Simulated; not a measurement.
**Ligand exchange: Sc(CH3)3 + In(CH3)2(OH) → Sc(CH3)2(OH) + In(CH3)3**

Species: Sc(CH3)3, singlet; In(CH3)2(OH), singlet; Sc(CH3)2(OH), singlet; In(CH3)3, singlet. The partners trade CH3 for OH: Sc–CH3 and In–OH bonds give way to Sc–OH and In–CH3.

Shapes, held fixed at every level: PBE0-D4/def2-TZVP. Flexible molecules stand in one conformer, not always the lowest. Programs: an electronic-structure code. Electronic energies: no zero-point or thermal term.

```tsv
level	kind	ΔE (kJ/mol)	less CCSD(T)/def2-TZVPP
SPW92/def2-TZVPP	LDA	-132.1	+9.6
PBE-D4/def2-TZVPP	GGA	-124.3	+17.4
wB97M-V/def2-TZVPP	range-separated hybrid	-134.7	+7.0
MP2/def2-SVP	perturbation theory	-155.8	-14.1
MP2/def2-TZVPP	perturbation theory	-145.6	-3.9
CCSD(T)/def2-SVP	coupled cluster or CI	-154.7	-13.0
CCSD/def2-TZVPP	coupled cluster or CI	-142.6	-0.9
CCSD(T)/def2-TZVPP	coupled cluster or CI	-141.7	0.0
```

The highest level, CCSD(T)/def2-TZVPP, gives ΔE = -141.7 kJ/mol; the levels span -155.8 to -124.3. The column of differences is taken from that level and isn't an error. No measured value is set beside it here. For atoms past krypton def2 sets carry core potentials with scalar relativity. Outer-core shells of In, Sc are correlated, in sets that cover them unevenly.

Run times: 21 timed runs behind this (inputs of 11 to 13 atoms) took 1 s to 6.6 min of wall time each (median 6 s), on 4 threads of Arm Neoverse V2 or Intel Xeon Platinum 8259CL (where recorded). Some hosts were shared, so the times are rough. The program was a development build.
